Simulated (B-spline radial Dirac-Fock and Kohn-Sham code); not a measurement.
Magnetic form factor of the 4d shell of At⁴⁶⁺

System: At⁴⁶⁺, configuration [Kr] 4d3.

The computed values come from a radial finite-basis atomic code: Dirac-Fock densities. ⟨j_K⟩ is the integral of the 4d radial density with the spherical Bessel function j_K(4πsr), s = sin θ/λ.

```tsv
s (Å⁻¹)	⟨j0⟩	⟨j2⟩	⟨j4⟩
0	1.0000	0.0000	0.0000
0.05	0.9975	0.0010	0.0000
0.1	0.9901	0.0040	0.0000
0.15	0.9778	0.0088	0.0000
0.2	0.9608	0.0156	0.0001
0.25	0.9394	0.0240	0.0002
0.3	0.9138	0.0339	0.0004
0.35	0.8842	0.0452	0.0008
0.4	0.8512	0.0577	0.0013
0.45	0.8151	0.0712	0.0020
0.5	0.7763	0.0853	0.0030
0.6	0.6924	0.1147	0.0059
0.7	0.6034	0.1441	0.0103
0.8	0.5128	0.1715	0.0163
0.9	0.4240	0.1954	0.0239
1	0.3401	0.2144	0.0332
1.1	0.2634	0.2278	0.0438
1.2	0.1956	0.2351	0.0554
1.4	0.0903	0.2315	0.0797
1.6	0.0259	0.2074	0.1021
```

Radial moments of the shell: ⟨r²⟩ = 0.1352, ⟨r⁴⟩ = 0.02662, ⟨r⁶⟩ = 0.006861 in powers of bohr.
